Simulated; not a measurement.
Total energies of NiH2(SeMe2)2 (C4H14NiSe2) from the program at PBE-D4/def2-TZVP, gas phase (1 Eh = 27.2114 eV = 2625.5 kJ/mol). The reference geometry is relaxed at PBE-D4/def2-SVP.

```xyz
21

Ni    0.243   -0.892    0.785
H     0.425   -2.289    1.334
H     0.631   -1.587    2.071
Se    0.102    1.230    1.421
C     0.828    2.450    0.036
C     1.546    1.604    2.724
H     1.815    2.087   -0.308
H     0.909    3.477    0.443
H     0.114    2.441   -0.809
H     2.526    1.328    2.290
H     1.531    2.672    3.014
H     1.340    0.963    3.601
Se   -0.087   -1.283   -1.375
C    -1.472   -0.079   -2.127
C    -1.190   -2.918   -1.561
H    -2.361   -0.067   -1.469
H    -1.746   -0.410   -3.148
H    -1.031    0.935   -2.173
H    -2.122   -2.812   -0.973
H    -1.418   -3.104   -2.629
H    -0.586   -3.745   -1.145
```

```
                 state                    geometry  energy (Eh)
      charge 0 singlet                   reference  -6471.20752
      charge 1 doublet                   reference  -6470.96201
      charge 0 triplet  relaxed at PBE-D4/def2-SVP  -6471.15137
free Ni atom (triplet)                           –  -1508.03861
 free H atom (doublet)                           –     -0.49962
free Se atom (triplet)                           –  -2401.12489
 free C atom (triplet)                           –    -37.79597
```

**Question.** Work out the vertical ionisation energy to the doublet.

**Answer.** E(charge 1 doublet) − E(charge 0 singlet) = -6470.96201 − (-6471.20752) = 0.24551 Eh = 6.68 eV. For comparison, −ε of the highest occupied level is 3.65 eV at this level, 3.03 eV less.

**Question.** Which of the charge 0 states is lowest, and how far above it are the others?

**Answer.** The singlet. triplet: -6471.15137 − (-6471.20752) = 0.05615 Eh = 147.4 kJ/mol.

**Question.** What is the binding energy per atom against free atoms?

**Answer.** Atoms: 1 × (-1508.03861) + 14 × (-0.49962) + 2 × (-2401.12489) + 4 × (-37.79597) = -6468.46695 Eh. Binding: -6468.46695 − (-6471.20752) = 2.74057 Eh = 74.57 eV, or 3.55 eV for each of 21 atoms (no zero-point energy, no counterpoise term).

Cost: 3 timed runs behind this (PBE-D4/def2-TZVP single point; inputs of 21 atoms) needed 6.5 to 14 s of wall time each, on 4 threads of Intel Xeon Platinum 8488C. Launch command: `dft run in.yaml --threads 4 --pin off --events-out ev --progress --plain --max-ram 8704MiB`. The hosts were shared, so the times are rough. The program was a development build.
